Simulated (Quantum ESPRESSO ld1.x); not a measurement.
Ionisation ladder of mendelevium, from Md22+ to Md43+. Each ion is in the ground configuration listed by NIST, and IE = E(next ion) - E(this ion). All-electron calculation, Dirac Kohn-Sham, relativistic LDA (MacDonald-Vosko exchange, VWN5 correlation), spin-unpolarised, spherical densities, point nucleus; open shells fill j = l - 1/2 first. Program: ld1.x of Quantum ESPRESSO 7.5.

[
 {"species": "Md22+", "configuration": "[Xe] 4f14 5d10 6s1", "E (hartree)": "-35579.78", "IE, Delta-SCF (eV)": "491.77", "-e(HOMO) (eV)": "480.40", "HOMO": "6s1/2", "IE, NIST (eV)": "486", "kind": "theory", "error (eV)": "+5.8"},
 {"species": "Md23+", "configuration": "[Xe] 4f14 5d10", "E (hartree)": "-35561.71", "IE, Delta-SCF (eV)": "658.55", "-e(HOMO) (eV)": "641.98", "HOMO": "5d5/2", "IE, NIST (eV)": "659", "kind": "theory", "error (eV)": "-0.4"},
 {"species": "Md24+", "configuration": "[Xe] 4f14 5d9", "E (hartree)": "-35537.51", "IE, Delta-SCF (eV)": "691.96", "-e(HOMO) (eV)": "675.19", "HOMO": "5d5/2", "IE, NIST (eV)": "690", "kind": "theory", "error (eV)": "+2.0"},
 {"species": "Md25+", "configuration": "[Xe] 4f14 5d8", "E (hartree)": "-35512.08", "IE, Delta-SCF (eV)": "725.76", "-e(HOMO) (eV)": "708.80", "HOMO": "5d5/2", "IE, NIST (eV)": "723", "kind": "theory", "error (eV)": "+2.8"},
 {"species": "Md26+", "configuration": "[Xe] 4f14 5d7", "E (hartree)": "-35485.41", "IE, Delta-SCF (eV)": "759.94", "-e(HOMO) (eV)": "742.79", "HOMO": "5d5/2", "IE, NIST (eV)": "760", "kind": "theory", "error (eV)": "-0.1"},
 {"species": "Md27+", "configuration": "[Xe] 4f14 5d6", "E (hartree)": "-35457.48", "IE, Delta-SCF (eV)": "794.49", "-e(HOMO) (eV)": "777.16", "HOMO": "5d5/2", "IE, NIST (eV)": "794", "kind": "theory", "error (eV)": "+0.5"},
 {"species": "Md28+", "configuration": "[Xe] 4f14 5d5", "E (hartree)": "-35428.28", "IE, Delta-SCF (eV)": "829.41", "-e(HOMO) (eV)": "811.89", "HOMO": "5d5/2", "IE, NIST (eV)": "828", "kind": "theory", "error (eV)": "+1.4"},
 {"species": "Md29+", "configuration": "[Xe] 4f14 5d4", "E (hartree)": "-35397.80", "IE, Delta-SCF (eV)": "886.16", "-e(HOMO) (eV)": "868.03", "HOMO": "5d3/2", "IE, NIST (eV)": "885", "kind": "theory", "error (eV)": "+1.2"},
 {"species": "Md30+", "configuration": "[Xe] 4f14 5d3", "E (hartree)": "-35365.24", "IE, Delta-SCF (eV)": "922.65", "-e(HOMO) (eV)": "904.35", "HOMO": "5d3/2", "IE, NIST (eV)": "920", "kind": "theory", "error (eV)": "+2.7"},
 {"species": "Md31+", "configuration": "[Xe] 4f14 5d2", "E (hartree)": "-35331.33", "IE, Delta-SCF (eV)": "959.49", "-e(HOMO) (eV)": "941.01", "HOMO": "5d3/2", "IE, NIST (eV)": "958", "kind": "theory", "error (eV)": "+1.5"},
 {"species": "Md32+", "configuration": "[Xe] 4f14 5d1", "E (hartree)": "-35296.07", "IE, Delta-SCF (eV)": "996.65", "-e(HOMO) (eV)": "978.02", "HOMO": "5d3/2", "IE, NIST (eV)": "994", "kind": "theory", "error (eV)": "+2.7"},
 {"species": "Md33+", "configuration": "[Xe] 4f14", "E (hartree)": "-35259.44", "IE, Delta-SCF (eV)": "1164.1", "-e(HOMO) (eV)": "1144.7", "HOMO": "5p3/2", "IE, NIST (eV)": "1160", "kind": "theory", "error (eV)": "+4.1"},
 {"species": "Md34+", "configuration": "[Kr] 4d10 4f14 5s2 5p5", "E (hartree)": "-35216.66", "IE, Delta-SCF (eV)": "1203.0", "-e(HOMO) (eV)": "1183.5", "HOMO": "5p3/2", "IE, NIST (eV)": "1210", "kind": "theory", "error (eV)": "-7.0"},
 {"species": "Md35+", "configuration": "[Kr] 4d10 4f14 5s2 5p4", "E (hartree)": "-35172.45", "IE, Delta-SCF (eV)": "1242.0", "-e(HOMO) (eV)": "1222.5", "HOMO": "5p3/2", "IE, NIST (eV)": "1250", "kind": "theory", "error (eV)": "-8.0"},
 {"species": "Md36+", "configuration": "[Kr] 4d10 4f14 5s2 5p3", "E (hartree)": "-35126.81", "IE, Delta-SCF (eV)": "1281.3", "-e(HOMO) (eV)": "1261.6", "HOMO": "5p3/2", "IE, NIST (eV)": "1290", "kind": "theory", "error (eV)": "-8.7"},
 {"species": "Md37+", "configuration": "[Kr] 4d10 4f14 5s2 5p2", "E (hartree)": "-35079.72", "IE, Delta-SCF (eV)": "1458.0", "-e(HOMO) (eV)": "1436.2", "HOMO": "5p1/2", "IE, NIST (eV)": "1430", "kind": "theory", "error (eV)": "+28.0"},
 {"species": "Md38+", "configuration": "[Kr] 4d10 4f14 5s2 5p1", "E (hartree)": "-35026.14", "IE, Delta-SCF (eV)": "1501.8", "-e(HOMO) (eV)": "1479.9", "HOMO": "5p1/2", "IE, NIST (eV)": "1480", "kind": "theory", "error (eV)": "+21.8"},
 {"species": "Md39+", "configuration": "[Kr] 4d10 4f14 5s2", "E (hartree)": "-34970.95", "IE, Delta-SCF (eV)": "1633.0", "-e(HOMO) (eV)": "1610.8", "HOMO": "5s1/2", "IE, NIST (eV)": "1620", "kind": "theory", "error (eV)": "+13.0"},
 {"species": "Md40+", "configuration": "[Kr] 4d10 4f14 5s1", "E (hartree)": "-34910.94", "IE, Delta-SCF (eV)": "1677.4", "-e(HOMO) (eV)": "1655.3", "HOMO": "5s1/2", "IE, NIST (eV)": "1660", "kind": "theory", "error (eV)": "+17.4"},
 {"species": "Md41+", "configuration": "[Kr] 4d10 4f14", "E (hartree)": "-34849.30", "IE, Delta-SCF (eV)": "1992.0", "-e(HOMO) (eV)": "1954.1", "HOMO": "4f7/2", "IE, NIST (eV)": "1840", "kind": "theory", "error (eV)": "+152.0"},
 {"species": "Md42+", "configuration": "[Kr] 4d10 4f13", "E (hartree)": "-34776.09", "IE, Delta-SCF (eV)": "2068.4", "-e(HOMO) (eV)": "2030.0", "HOMO": "4f7/2", "IE, NIST (eV)": "1930", "kind": "theory", "error (eV)": "+138.4"},
 {"species": "Md43+", "configuration": "[Kr] 4d10 4f12", "E (hartree)": "-34700.08", "IE, Delta-SCF (eV)": "2145.9", "-e(HOMO) (eV)": "2107.0", "HOMO": "4f7/2", "IE, NIST (eV)": "2020", "kind": "theory", "error (eV)": "+125.9"}
]

Reference values: NIST Atomic Spectra Database (exp. = measured, semi-emp. = semi-empirical, theory = theoretical value adopted there). The ionisation energy per charge of the ion left behind rises most, in proportion, at Md23+ ([Xe] 4f14 5d10), from 21.381 to 27.440 eV. Spin polarisation and multiplet splitting are left out, so open shells lie too high by an amount that depends on their filling.

Beside tabulated values, note that spin-unpolarised runs miss the spin-polarisation part of the exchange energy of open shells.

Time and hardware: 23 timed runs behind this needed 0.74 to 0.93 s of wall time each (median 0.82 s), on one thread of Intel Xeon at 2.6 GHz. The hosts were shared, so the times are rough.
